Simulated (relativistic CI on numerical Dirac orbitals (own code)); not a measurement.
## Slater and spin-orbit integrals, Lr⁵⁷⁺

Calculated at this level of theory: Dirac-Coulomb-Breit CI, separate exchange-only KLI orbitals for each configuration, model QED (radiative potential, 1s self-energy scaled to tabulated hydrogen-like ionisation energies), unscaled Slater integrals (own radial code, finite nucleus).

Slater integrals F^k, G^k are unscaled and averaged over j, outside the closed core [Ar] 3d10; ζ comes from projecting the Hamiltonian with its Breit term on Σ l·s of the shell.

- 4s2 4p6 4d9 4f: ζ(4d) = 313260, F^2(4d,4f) = 372190, F^4(4d,4f) = 240950, G^1(4d,4f) = 361950, G^3(4d,4f) = 255270, G^5(4d,4f) = 189300, ζ(4f) = 68476 cm⁻¹; <r>(4d) = 0.2704, <r^2>(4d) = 0.08382, <r>(4f) = 0.2482, <r^2>(4f) = 0.06961 (bohr units).
- 4s2 4p5 4d10 4f: ζ(4p) = 2.8213e+06, F^2(4p,4f) = 378940, G^2(4p,4f) = 290950, G^4(4p,4f) = 215820, ζ(4f) = 68296 cm⁻¹; <r>(4p) = 0.2673, <r^2>(4p) = 0.08144, <r>(4f) = 0.2482, <r^2>(4f) = 0.06962 (bohr units).
- 4s 4p6 4d10 4f: G^3(4s,4f) = 274590, ζ(4f) = 68839 cm⁻¹; <r>(4s) = 0.2513, <r^2>(4s) = 0.0714, <r>(4f) = 0.2481, <r^2>(4f) = 0.06955 (bohr units).

Averages of the first 10 configurations, taken without configuration mixing, which lowers the lowest level and can move excited configurations by several eV; other configurations of the list can lie among them:

| Configuration | Parity | States | Average energy above the lowest level (eV) |
| --- | --- | --- | --- |
| 4s2 4p6 4d10 | even | 1 | 0.2 |
| 4s2 4p6 4d9 4f | odd | 140 | 403.9 |
| 4s2 4p5 4d10 4f | even | 84 | 953.7 |
| 4s 4p6 4d10 4f | odd | 28 | 1510.8 |
| 4s2 4p6 4d9 5s | even | 20 | 1067.3 |
| 4s2 4p6 4d9 5p | odd | 60 | 1308.2 |
| 4s2 4p6 4d9 5d | even | 100 | 1548.6 |
| 4s2 4p5 4d10 5s | odd | 12 | 1618.6 |
| 4p6 4d10 4f2 | even | 91 | 3026.0 |
| 4p6 4d9 4f3 | odd | 3640 | 3431.1 |

The run behind this took 3.4 s of wall time on one thread of Arm Neoverse N1. The host was shared with other jobs.
